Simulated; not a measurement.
All-electron atom: Th LXXIX in [Ne] 3s2 (the NIST ground configuration). All-electron calculation, scalar-relativistic Kohn-Sham, PBEsol, spin-unpolarised, spherical densities, point nucleus. Program: a radial shooting solver on a logarithmic mesh with Libxc functionals.

Normalised radial functions P(r) = r R(r), r in bohr:

| r | 2s | 2p | 3s |
|---|---|---|---|
| 0.001787 | 1.5879 | 0.0938 | 0.8239 |
| 0.002218 | 1.7796 | 0.1324 | 0.9216 |
| 0.002753 | 1.9688 | 0.1865 | 1.0169 |
| 0.003389 | 2.1361 | 0.2586 | 1.0994 |
| 0.004207 | 2.2753 | 0.3615 | 1.1649 |
| 0.005221 | 2.3533 | 0.5025 | 1.1955 |
| 0.006428 | 2.3390 | 0.6847 | 1.1746 |
| 0.007978 | 2.1922 | 0.9344 | 1.0792 |
| 0.009901 | 1.8687 | 1.2573 | 0.8860 |
| 0.01219 | 1.3543 | 1.6451 | 0.5896 |
| 0.01513 | 0.5894 | 2.1264 | 0.1600 |
| 0.01863 | -0.3569 | 2.6491 | -0.3554 |
| 0.02312 | -1.4919 | 3.2119 | -0.9432 |
| 0.02869 | -2.6486 | 3.7219 | -1.4803 |
| 0.03533 | -3.5987 | 4.0672 | -1.8045 |
| 0.04384 | -4.2007 | 4.1648 | -1.7667 |
| 0.05441 | -4.2432 | 3.9123 | -1.2107 |
| 0.067 | -3.7286 | 3.3308 | -0.1832 |
| 0.08315 | -2.7781 | 2.4767 | 1.1802 |
| 0.1032 | -1.7127 | 1.5652 | 2.4119 |
| 0.1271 | -0.8682 | 0.8321 | 3.0204 |
| 0.1577 | -0.3277 | 0.3382 | 2.8200 |
| 0.1942 | -0.0935 | 0.1062 | 2.0159 |
| 0.241 | -0.0170 | 0.0220 | 1.0528 |
| 0.2991 | -0.0019 | 0.0028 | 0.3859 |
| 0.3682 | -0.0001 | 0.0002 | 0.0985 |
| 0.457 | 0.0000 | 0.0000 | 0.0144 |

2s: eigenvalue -27667 eV, 1 radial node at r = 0.0173 bohr, <r> = 0.0585 bohr, 90 % of the charge inside 0.0911 bohr. 2p: eigenvalue -24370 eV, 0 radial nodes, <r> = 0.0540 bohr, 90 % of the charge inside 0.0880 bohr. 3s: eigenvalue -11318.3 eV, 2 radial nodes at r = 0.0162, 0.0691 bohr, <r> = 0.141 bohr, 90 % of the charge inside 0.206 bohr.

The calculation behind this took 3.5 s of wall time on one thread (processor not recorded).
